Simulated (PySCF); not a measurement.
Isomers of C8H16, from PBE0-D3(BJ)/def2-SVP geometry optimisation, gas phase in PySCF. One conformer each, no zero-point energy, no frequencies.

Question: Which is lowest in electronic energy at this level?
A. `[CH3:1][CH2:2][C@H:3]([CH3:4])[CH:5]=[C:6]([CH3:7])[CH3:8]` with C1–C2–C3–C4 -174°, C2–C3–C5–C6 -115° (2,4-dimethyl-2-hexene): A = 2519, B = 1230, C = 1039 MHz, dipole 0.36 D
B. `[CH3:1][C:2]([CH3:3])=[C:4]([CH3:5])[CH:6]([CH3:7])[CH3:8]` with C2–C4–C6–C7 102° (2,3,4-trimethyl-2-pentene): A = 2791, B = 1356, C = 1135 MHz, dipole 0.12 D
C. `[CH3:1][CH2:2][CH2:3][C@@H:4]([CH3:5])[CH:6]1[CH2:7][CH2:8]1` with C1–C2–C3–C4 -178°, C2–C3–C4–C5 174°, C3–C4–C6–C7 160° (1-methylbutylcyclopropane): A = 2908, B = 1223, C = 918.3 MHz, dipole 0.04 D
D. `[CH2:1]=[CH:2][CH2:3][C@@H:4]([CH3:5])[CH:6]([CH3:7])[CH3:8]` with C1–C2–C3–C4 -121°, C2–C3–C4–C5 67°, C3–C4–C6–C7 -56°: A = 3249, B = 1096, C = 1009 MHz, dipole 0.45 D
E. `[CH3:1][CH:2]1[CH2:3][CH2:4][CH2:5][CH2:6][CH2:7][CH2:8]1` with C1–C2–C3–C4 -165°, C2–C3–C4–C5 87°, C3–C4–C5–C6 -69°, C4–C5–C6–C7 52°: A = 2945, B = 1696, C = 1251 MHz, dipole 0.07 D

Answer: E. That is methylcycloheptane, `CC1CCCCCC1`, 16.0 kcal/mol below the next.

```tsv
SMILES	mapped SMILES	E (Eh)	relative (kcal/mol)	relative (kJ/mol)	dipole (D)
CC1CCCCCC1	[CH3:1][CH:2]1[CH2:3][CH2:4][CH2:5][CH2:6][CH2:7][CH2:8]1	-313.90899	0.0	0.0	0.07
CC[C@H](C)C=C(C)C	[CH3:1][CH2:2][C@H:3]([CH3:4])[CH:5]=[C:6]([CH3:7])[CH3:8]	-313.88357	16.0	66.7	0.36
CC(C)=C(C)C(C)C	[CH3:1][C:2]([CH3:3])=[C:4]([CH3:5])[CH:6]([CH3:7])[CH3:8]	-313.88097	17.6	73.6	0.12
CCC[C@@H](C)C1CC1	[CH3:1][CH2:2][CH2:3][C@@H:4]([CH3:5])[CH:6]1[CH2:7][CH2:8]1	-313.87429	21.8	91.1	0.04
C=CC[C@@H](C)C(C)C	[CH2:1]=[CH:2][CH2:3][C@@H:4]([CH3:5])[CH:6]([CH3:7])[CH3:8]	-313.87368	22.2	92.7	0.45
```

As drawn, the highest has a C=C bond outside aromatic rings, which the lowest lacks.

Time and hardware: 5 timed runs behind this (PBE0-D3(BJ)/def2-SVP geometry optimisation; inputs of 24 atoms) took 59 s to 10 min of wall time each (median 1.7 min), on one thread of various AMD EPYC, Arm Neoverse and Intel Xeon processors (where recorded). Some hosts were shared with other jobs, which can slow a run.
